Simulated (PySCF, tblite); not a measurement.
**Question.** Write a Z-matrix for `CCC1=CC=CC(Cl)=C1S` as optimised with GFN2-xTB.

**Answer.** 
Z-matrix in Å and degrees, rows numbered from 1:
```
C 
C   1  1.5297
C   2  1.5006  1  110.44
C   3  1.3862  2  120.07  1   -91.03
C   4  1.3830  3  121.28  2   178.05
C   5  1.3823  4  119.68  3     0.19
C   6  1.3841  5  119.76  4    -0.32
Cl  7  1.7412  6  117.42  5   179.75
C   7  1.3943  6  120.98  5    -0.02
S   9  1.7648  3  118.54  2     1.69
H   1  1.0877  2  110.26  3    59.38
H   1  1.0869  2  110.34  3   179.60
H   1  1.0870  2  110.33  3   -60.44
H   2  1.0915  1  109.44  3  -120.53
H   2  1.0917  1  109.31  3   121.08
H   4  1.0797  3  118.83  2    -2.08
H   5  1.0787  4  120.45  3  -179.92
H   6  1.0788  5  120.85  4   179.59
H  10  1.3315  9   95.16  3   177.87
```

The C–C distances run from 1.382 Å (C5–C6, aromatic) to 1.530 Å (C1–C2, drawn single), a spread of 0.148 Å. Of the pairs four or more bonds apart, Cl8···H19 is among the closest relative to their van der Waals radii: 2.34 Å, 79 % of the sum of Bondi's values. The 6-membered ring C3–C4–C5–C6–C7–C9 has internal angles of 119.1° to 121.3°; it is planar, 0.00 Å rms from its mean plane, widest ring torsion 1°.

Computed geometry: GFN2-xTB, gas phase.

Point group: C1 (no symmetry element, even within 0.4 Å). Its GFN2-xTB frequencies are all real (lowest 62 cm⁻¹). The numbers are those of one conformer (C1–C2–C3–C4 -91°, C7–C9–S10–H -2°).

One of the runs behind this, the PBE0/pcSseg-1 NMR shielding run (19 atoms in its input), took 85 s of wall time on one thread (processor not recorded).
